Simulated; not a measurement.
Program: an electronic-structure code.

Input file:

```yaml
crystal:
  periodic: [false, false, false]
  atoms:
    - { symbol: Si, position_ang: [-1.682144, 0.15357, 1.183759] }
    - { symbol: "N", position_ang: [-0.289013, 1.015311, 0.583988] }
    - { symbol: C, position_ang: [0.689042, 0.794985, -0.148504] }
    - { symbol: Si, position_ang: [1.308975, -0.720762, -1.13425] }
    - { symbol: Cl, position_ang: [1.899896, 2.148389, -0.443034] }
    - { symbol: H, position_ang: [-2.883741, 0.896912, 0.716043] }
    - { symbol: H, position_ang: [-1.767671, -1.269046, 0.724866] }
    - { symbol: H, position_ang: [-1.60711, 0.189241, 2.669616] }
    - { symbol: H, position_ang: [0.362921, -1.856352, -0.937221] }
    - { symbol: H, position_ang: [2.661777, -1.073502, -0.624349] }
    - { symbol: H, position_ang: [1.372568, -0.335749, -2.570315] }
basis:
  gaussian: { orbitals: def2-SVP }
hamiltonian:
  xc: r2scan
neb:
  order_check: false
  images: 6
  f_tol: 0.05
  max_iterations: 8
  climbing: false
  final_atoms:
    - { symbol: Si, position_ang: [-1.88050077, -0.40623062, 1.0345355] }
    - { symbol: "N", position_ang: [-0.45226763, 0.76541278, 0.86045925] }
    - { symbol: C, position_ang: [0.71492092, 0.63814489, 0.28057977] }
    - { symbol: Si, position_ang: [1.12520071, -0.72122745, -0.97175649] }
    - { symbol: Cl, position_ang: [1.99348311, 1.72743604, 0.76162963] }
    - { symbol: H, position_ang: [-2.93075316, 0.6330797, 0.69357788] }
    - { symbol: H, position_ang: [-1.67867808, -1.10809185, -0.29673379] }
    - { symbol: H, position_ang: [-0.51727084, 1.57525848, 1.48775125] }
    - { symbol: H, position_ang: [1.0640412, -2.04921074, -0.29305493] }
    - { symbol: H, position_ang: [2.5024238, -0.44939849, -1.46237386] }
    - { symbol: H, position_ang: [0.12490074, -0.66217575, -2.0740152] }
  initial_path: idpp
  optimiser: bfgs
```

Run as:

```bash
$ dft run input.yaml --threads 2 --pin off --max-ram 3072MiB --backend cpu --events-out ev --progress --plain --runs-dir out
```

Task: Does this input run?

Result: The input was rejected before any iteration.

```
Error: YAML parse error: error: line 38 column 14: unknown variant `bfgs`, expected one of quadratic_models, fire, lbfgs
  --> <input>:38:14
   |
36 |     - { symbol: H, position_ang: [0.12490074, -0.66217575, -2.0740152] }
37 |   initial_path: idpp
38 |   optimiser: bfgs
   |              ^ unknown variant `bfgs`, expected one of quadratic_models, fire, lbfgs
```

Timing: the r2SCAN/def2-SVP path search behind this (11 atoms in its input) lasted 0.02 s of wall time on 2 threads of Intel Xeon Platinum 8488C (Sapphire Rapids). The host was shared, and the program was a development build.
